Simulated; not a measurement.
Consider the redistribution: `[CH3][Al]([NH2])[SH]` + `F[B](Cl)[GeH3]` → `[NH2][Al]([F])[SH]` + `C[B](Cl)[GeH3]`.

Program: an electronic-structure code. Geometries: PBE0-D4/def2-TZVP. ΔE: electronic, gas phase. CBS: MP2 limit from def2 TZ/QZ plus the TZ coupled-cluster correction, frozen cores. This one scheme is used for every species. Functionals use def2-TZVPP. For Ge outer-core shells are correlated without core-valence functions, which leaves a few kJ/mol of doubt a bond. Scalar relativity is left out up to krypton. One conformer a species, not always the lowest.

```json
{"level": "LDA (SPW92)", "ΔE (kJ/mol)": "-39.1"}
{"level": "PBE-D4", "ΔE (kJ/mol)": "-42.5"}
{"level": "BLYP-D4", "ΔE (kJ/mol)": "-46.1"}
{"level": "B97M-V", "ΔE (kJ/mol)": "-48.4"}
{"level": "ωB97M-V", "ΔE (kJ/mol)": "-45.5"}
{"level": "PBE-QIDH", "ΔE (kJ/mol)": "-50.4"}
{"level": "r2SCAN0", "ΔE (kJ/mol)": "-49.4"}
{"level": "CCSD(T)/def2-SVP", "ΔE (kJ/mol)": "-41.8"}
```

Task: What does CCSD(T)/CBS give? (Best estimate.)

Result: the program gave: -54.1 kJ/mol. The listed levels differ from it by 15.0, 11.6, 8.0, 5.7, 8.6, 3.7, 4.7, 12.3 kJ/mol.

Largest T1 diagnostic among the species: 0.013.

From PBE to PBE0 (25 % exact exchange), in def2-TZVPP and without D4, ΔE moves by −3.8 kJ/mol. Leaving LDA and LC-ωPBE aside and taking each functional with its dispersion term where it has one, the values, not all of them listed here, spread over 9.1 kJ/mol, from BHLYP-D4 to PBE-D4. At CCSD(T), def2-SVP lies +12.3 kJ/mol from the extrapolated value and def2-TZVPP +4.1 kJ/mol.

CCSD(T)/CBS has its own doubt, a few kJ/mol and more with outer-core shells, so smaller differences from it don't rank the levels.

Wall-clock times of runs on species here (7 to 10 atoms): BLYP-D4/def2-TZVPP single point (4 runs), 2 to 3.8 s each; PBE0-D4/def2-TZVPP single point (4 runs), 2.9 to 4.9 s each; LC-wPBE/def2-TZVPP single point (2 runs), 2.8 to 5.5 s each; B97M-V/def2-TZVPP single point (4 runs), 7.5 to 12 s each; PBE0-D4/def2-TZVP relaxation (4 runs), 22 s to 3.3 min each; PBE0-D4/def2-TZVP vibrational analysis (4 runs), 86 s to 3.5 min each. They ran on 2 to 4 threads of Arm Neoverse V1 (where recorded). Some hosts were shared, and the program was a development build.
